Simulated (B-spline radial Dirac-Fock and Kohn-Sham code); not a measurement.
**Scattering functions of Mt⁷³⁺**

System: the Mt⁷³⁺ ion in the configuration [Ar] 3d10 4s2 4p6 (predicted ground configuration).

Calculated with a B-spline atomic structure program, using configuration-average Dirac-Fock orbitals. f₀ is the Fourier transform of the spherical electron density, S the Waller-Hartree incoherent function, and s = sin θ/λ. The electron scattering factor follows from the Mott-Bethe formula f_e = 0.023934 Å⁻¹·(Z − f₀)/s².

```tsv
s (Å⁻¹)	f₀	S	f_e (Å)
0	36.000	0.000	–
0.05	35.986	0.015	699.010
0.06	35.979	0.021	485.466
0.08	35.963	0.037	273.134
0.09	35.954	0.047	215.839
0.11	35.931	0.070	144.532
0.14	35.888	0.114	89.279
0.17	35.835	0.167	60.593
0.2	35.772	0.231	43.816
0.25	35.644	0.359	28.091
0.3	35.490	0.512	19.549
0.37	35.229	0.769	12.897
0.45	34.871	1.117	8.762
0.55	34.337	1.624	5.907
0.67	33.582	2.320	4.021
0.82	32.487	3.286	2.723
1	31.002	4.531	1.867
1.22	29.021	6.096	1.286
1.48	26.592	7.921	0.900
1.81	23.598	10.125	0.624
2.21	20.372	12.571	0.434
2.69	17.232	15.098	0.304
3.28	14.297	17.583	0.211
```

f₀ starts at the number of electrons, 36, and has fallen to half at s ≈ 2.57 Å⁻¹. The sum of ⟨r²⟩ over the electrons is 0.7789 bohr². For an ion f_e diverges as s goes to zero, because of the net charge.
